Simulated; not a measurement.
Starting geometry of a relaxation: C2H8GaN (intended: SMILES [CH3][GaH][CH2]N), torsions set: C1-Ga2-C3-N4 = 0 deg, H5-C1-Ga2-C3 = 0 deg, Ga2-C3-N4-H11 = -120 deg.

```xyz
12

C      0.3960     1.7522     0.6309
Ga    -1.0822     0.4765     0.1383
C     -0.5246    -1.3899    -0.3693
N      0.8993    -1.5073    -0.2925
H      1.3773     1.2524     0.5601
H      0.3108     2.6333    -0.0405
H      0.1936     2.0149     1.6966
H     -2.4099     1.0581    -0.2972
H     -1.0616    -2.1302     0.2703
H     -0.8404    -1.6050    -1.4155
H      1.3764    -1.7602    -1.1690
H      1.3653    -0.7948     0.2879
```
Charge 0, spin multiplicity 1.

### Question
Where does a relaxation with B3LYP (VWN5)/def2-TZVP, restricted as run take it?

### Answer
After 27 energy evaluations the energy has fallen by 43.1 kJ/mol and the intended bonds are there. The end point (C1): minimum. The set torsions now read 10, -21, -177°.

Final geometry:
```xyz
12

C      0.3116     1.8673     0.7483
Ga    -1.0061     0.5153     0.1340
C     -0.4408    -1.2947    -0.5003
N      0.9772    -1.5829    -0.2511
H      1.2561     1.4080     1.0419
H      0.5124     2.5758    -0.0617
H     -0.0817     2.4427     1.5884
H     -2.5491     0.8651     0.0974
H     -1.0489    -2.0104     0.0643
H     -0.7563    -1.4097    -1.5507
H      1.2465    -2.4849    -0.6297
H      1.5792    -0.8916    -0.6809
```

Another start of this set ends 5.03 kJ/mol lower at this level (bonds 2 C–Ga, 5 C–H, 1 C–N, 1 Ga–H, 1 Ga–N, 2 H–N; C1). Bonds are judged by distance (1.2 times the sum of covalent radii, 1.32 for bridging hydrogen, 1.5 where pieces are held stiffly; atoms across a flat four-ring of two O, N, S or halogen bridges, and doubly bridged s-block atoms, are not joined).

The first relaxation and Hessian took very roughly 13 core-minutes.
